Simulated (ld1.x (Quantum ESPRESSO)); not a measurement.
**Building the PAW potential for titanium (Ti) (PBE, scalar-relativistic).**

The input file (ld1.x (Quantum ESPRESSO) 7.5):

```
&input
   title='Ti', zed=22., rel=1, dft='PBE', iswitch=3,
   config='[Ar] 3d2 4s2 4p0',
   nld=3, rlderiv=3.00, eminld=-5.0, emaxld=5.0, deld=0.02
 /
 &inputp
   pseudotype=3, lpaw=.true., tm=.true., lloc=-1, rcloc=1.65,
   nlcc=.false.,
   which_augfun='PSQ', rmatch_augfun=1.55,
   file_pseudopw='Ti.UPF', file_wfcaegen='ae.wfc', file_wfcncgen='nc.wfc', file_beta='beta', file_chi='chi', file_wfcusgen='us.wfc'
 /
6
4S  1  0   2.00   0.00  2.45  2.75  0.0
4S  1  0   0.00   0.05  2.45  2.75  0.0
3P  2  1   6.00   0.00  2.00  2.20  0.0
4P  3  1   0.00   0.00  2.00  2.20  0.0
3D  3  2   2.00   0.00  1.85  2.00  0.0
3D  3  2   0.00   1.50  1.85  2.00  0.0
 &test
   configts(1)='3p6 3d2 4s2 4p0'
 /
```

Command:

```bash
ld1.x < Ti.in > Ti.out
```

Resulting log (shortened: banner, matrices, multipoles, cross overlaps and the repeated all-electron block are left out):

```
Program LD1 v.7.5
     --------------------------- All-electron run ----------------------------

     Ti
     scalar relativistic calculation

     atomic number is 22.00
     dft =PBE   lsd =0 sic =0 latt =0  beta=0.20 tr2=1.0E-14
     Exchange-correlation= PBE
                           (   1   4   3   4   0   0   0)
     mesh =1177 r(mesh) = 100.37945 a.u. xmin = -7.00 dx = 0.01250
     1 Ry =  13.60569312 eV, c = 137.03599908

     n l     nl                  e(Ry)          e(Ha)          e(eV)
     1 0     1S 1( 2.00)      -357.8563      -178.9282     -4868.8833
     2 0     2S 1( 2.00)       -39.4641       -19.7321      -536.9370
     2 1     2P 1( 6.00)       -32.6525       -16.3262      -444.2596
     3 0     3S 1( 2.00)        -4.6035        -2.3017       -62.6334
     3 1     3P 1( 6.00)        -2.8562        -1.4281       -38.8608
     3 2     3D 1( 2.00)        -0.3130        -0.1565        -4.2588
     4 0     4S 1( 2.00)        -0.3283        -0.1641        -4.4667
     4 1     4P 1( 0.00)        -0.1078        -0.0539        -1.4663

     final scf error:  4.3E-15 reached in  24 iterations

     Etot =   -1707.131133 Ry,    -853.565567 Ha,  -23226.702321 eV

     Ekin =    1721.499962 Ry,     860.749981 Ha,   23422.200193 eV
     Encl =   -4058.485530 Ry,   -2029.242765 Ha,  -55218.508665 eV
     Eh   =     713.696309 Ry,     356.848154 Ha,    9710.332963 eV
     Exc  =     -83.841874 Ry,     -41.920937 Ha,   -1140.726812 eV

     normalization and overlap integrals

     s(1S/1S) =  1.000000  <r> =   0.0696  <r2> =    0.0065  r(max) =   0.0455
     s(2S/2S) =  1.000000  <r> =   0.3249  <r2> =    0.1249  r(max) =   0.2682
     s(2P/2P) =  1.000000  <r> =   0.2899  <r2> =    0.1037  r(max) =   0.2196
     s(3S/3S) =  1.000000  <r> =   1.0069  <r2> =    1.1699  r(max) =   0.8685
     s(3P/3P) =  1.000000  <r> =   1.0860  <r2> =    1.3907  r(max) =   0.9016
     s(3D/3D) =  1.000000  <r> =   1.6171  <r2> =    3.5729  r(max) =   0.9841
     s(4S/4S) =  1.000000  <r> =   3.5139  <r2> =   14.2499  r(max) =   2.9196
     s(4P/4P) =  1.000000  <r> =   4.8655  <r2> =   27.9402  r(max) =   3.7960

     ------------------------ End of All-electron run ------------------------

     --------------------- Generating PAW atomic setup --------------------

      Generating local potential from pseudized AE potential:
      Matching radius rcloc =   1.6500

      Local pseudo, rcloc= 1.664 Estimated cut-off energy=     8.94 Ry

      Computing core charge for PAW:

       r > 0.54 : true rho core
       r < 0.54 : rho core = a sin(br)/r    a=  17.87  b=   4.76

      Integrated core pseudo-charge :   4.46
      Wfc-us  4S rcutus= 2.743  Estimated cut-off energy=     5.78 Ry
      Wfc-us  4S rcutus= 2.743  Estimated cut-off energy=     6.33 Ry
      Wfc-us  3P rcutus= 2.190  Estimated cut-off energy=    18.12 Ry
      Wfc-us  4P rcutus= 2.190  Estimated cut-off energy=    34.43 Ry
      Wfc-us  3D rcutus= 1.982  Estimated cut-off energy=    29.35 Ry
      Wfc-us  3D rcutus= 1.982  Estimated cut-off energy=    53.70 Ry

     Required augmentation: PSQ   radius:    1.550000

     Q pseudized with Bessel functions
     Expected ecutrho=     178.0476 due to l1=  2   l2=  2

     Estimated PAW energy = -145.970636 Ryd

     ------------------- End of pseudopotential generation -------------------

     Computing logarithmic derivative in   3.01237
     Computing logarithmic derivative in   3.01237
     Computing the partial wave expansion
     R is outside the sphere for l=    0 j= 0.00
     R is outside the sphere for l=    0 j= 0.00
     R is outside the sphere for l=    1 j= 0.00
     R is outside the sphere for l=    1 j= 0.00
     R is outside the sphere for l=    2 j= 0.00
     R is outside the sphere for l=    2 j= 0.00

     ---------------------- Testing the pseudopotential ----------------------

     Ti
     scalar relativistic calculation

     atomic number is 22.00   valence charge is 10.00
     dft = SLA  PW   PBX  PBC   lsd =0 sic =0 latt =0  beta=0.20 tr2=1.0E-14
     mesh =1177 r(mesh) = 100.37945 xmin = -7.00 dx = 0.01250

     n l     nl             e AE (Ry)        e PS (Ry)    De AE-PS (Ry)
     2 1     3P   1( 6.00)       -2.85621       -2.85621       -0.00001
     3 2     3D   1( 2.00)       -0.31302       -0.31301       -0.00001
     1 0     4S   1( 2.00)       -0.32830       -0.32828       -0.00002
     3 1     4P   1( 0.00)       -0.10777       -0.10774       -0.00003

     eps = 3.0E-15  iter =  8

     Etot =   -1707.131133 Ry,    -853.565567 Ha,  -23226.702321 eV
     Etotps =  -145.970584 Ry,     -72.985292 Ha,   -1986.030972 eV

     Ekin =     103.416111 Ry,      51.708055 Ha,    1407.047869 eV
     Encl =    -225.937314 Ry,    -112.968657 Ha,   -3074.033758 eV
     Ehrt =      60.392475 Ry,      30.196238 Ha,     821.681488 eV
     Ecxc =     -83.841856 Ry,     -41.920928 Ha,   -1140.726570 eV

     ---------------------- End of pseudopotential test ----------------------
```

Note: ghost state, extra bound levels that the all-electron valence spectrum of the same l lacks: s at -30.0 eV (p not tested). A true bound ghost makes a file unfit for plane-wave use. Its overlap operator is not positive definite in a basis up to 400 Ry (lowest eigenvalue p -1.63), so the file is unfit for use: the generalised eigenproblem breaks down once the basis is large enough, and its test numbers describe a broken file.

Generation and configuration tests took about 2.8 s on one core of a shared server CPU.
